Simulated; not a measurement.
`C[BH][AlH2]` + `[F][Al]([F])[SH]` → `[F][Al]([F])[S][AlH2]` + `BC` at 400 K and 1 bar (cleavage of the Al–B bond).

Program: an electronic-structure code. Geometries: PBE0-D4/def2-TZVP. ΔE: electronic, gas phase. CCSD(T)/CBS adds triple-zeta CCSD(T) − MP2 to the extrapolated MP2 energy (def2 sets, frozen cores). This one scheme is used for every species. One conformer a species, not always the lowest. Close contacts that the SMILES don't draw, and that count in the energies: Al···F 1.99 Å in `[F][Al]([F])[S][AlH2]`.

| species | CCSD(T)/CBS energy (Eh) | H − E (kJ/mol) | S (J/(mol·K)) |
| --- | --- | --- | --- |
| `C[BH][AlH2]` | -308.41859 | 187.6 | 338.9 |
| `[F][Al]([F])[SH]` | -840.18239 | 63.9 | 338.6 |
| `[F][Al]([F])[S][AlH2]` | -1082.83856 | 91.2 | 381.2 |
| `BC` | -65.83255 | 164.9 | 265.6 |

H − E and S are ideal-gas, rigid-rotor, harmonic terms from PBE0-D4/def2-TZVP, for one conformer and one mirror image of each species. 1 Eh = 2625.50 kJ/mol, R = 8.31446 J/(mol·K).

**Question.** By hand: ΔE, ΔH, ΔS and ΔG.

**Answer.** ΔE = (-1082.83856) + (-65.83255) − (-308.41859) − (-840.18239) = -0.07013 Eh = -184.1 kJ/mol. Δ(H − E) = 91.2 + 164.9 − 187.6 − 63.9 = 4.6, so ΔH = -179.5 kJ/mol. ΔS = 381.2 + 265.6 − 338.9 − 338.6 = -30.7 J/(mol·K). ΔG = -179.5 − 400 × (-30.7)/1000 = -167.2 kJ/mol.

**Question.** By hand: the equilibrium constant, and the temperature at which ΔG would vanish if ΔH and ΔS stayed fixed.

**Answer.** log₁₀ K = −ΔG/(RT ln 10) = 21.8. ΔG = 0 at ΔH/ΔS = 5847 K, far beyond where these terms or the molecules hold.

ΔH outweighs TΔS. A doubt of 5 kJ/mol in ΔE shifts log₁₀ K by 0.7 here. Other conformers and mirror images would add mixing entropy, several J/(mol·K) or more a flexible species. These are equilibria of isolated gas molecules and say nothing of rates. Largest T1 diagnostic: 0.012 (customary marks: 0.02 for closed shells, 0.045 for open ones).

Wall times of runs on species here (5 to 9 atoms): PBE0-D4/def2-TZVP relaxation (4 runs), 6 to 48 s each; PBE0-D4/def2-TZVP vibrational analysis (4 runs), 26 s to 2.5 min each. They ran on 2 threads of AMD EPYC 9R45 or Arm Neoverse V1 (where recorded). Some hosts were shared, and the program was a development build.
